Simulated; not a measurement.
`BC(F)[SiH2][SiH3]` + `C[Si](O)(F)F` → `B[Si](O)(F)F` + `CC(F)[SiH2][SiH3]`  (redistribution)

Gas-phase electronic energies from the program, PBE0-D4/def2-TZVP geometries. CCSD(T)/CBS is the MP2 limit (def2-TZVPP, def2-QZVPP) plus CCSD(T) − MP2 in def2-TZVPP, frozen cores. Functionals use def2-TZVPP. B3LYP here is the variant with VWN-RPA as its local correlation; programs differ in this. One conformer a species, not always the lowest.

Is it downhill or uphill in electronic energy at CCSD(T)/CBS, and by how much? (Estimate.)

The calculation gave: Uphill: ΔE = +21.1 kcal/mol.

What do these levels give: PBE0-D4, B3LYP-D4, ωB97X-V, CCSD/def2-TZVPP, HF/def2-QZVPP, CCSD/CBS(def2)? (An estimate is asked.)

The program gave: PBE0-D4 22.7, B3LYP-D4 21.5, ωB97X-V 20.3, CCSD/def2-TZVPP 20.0, HF/def2-QZVPP 16.6, CCSD/CBS(def2) 20.3 kcal/mol.

Largest T1 diagnostic among the species: 0.014.

In def2-TZVPP, CCSD(T) changes the Hartree–Fock value by +4.3 kcal/mol (the triples alone add +0.8 kcal/mol) and MP2 changes it by +5.8 kcal/mol.

Wall times of runs on species here (8 to 14 atoms): PBE0-D4/def2-TZVPP single point (4 runs), 2 to 3.5 s each; CCSD(T)/def2-TZVPP single point (4 runs), 73 s to 12 min each. They ran on 2 to 4 threads of various AMD EPYC, Arm Neoverse and Intel Xeon processors. The hosts were shared, so the times are rough. The program was a development build.
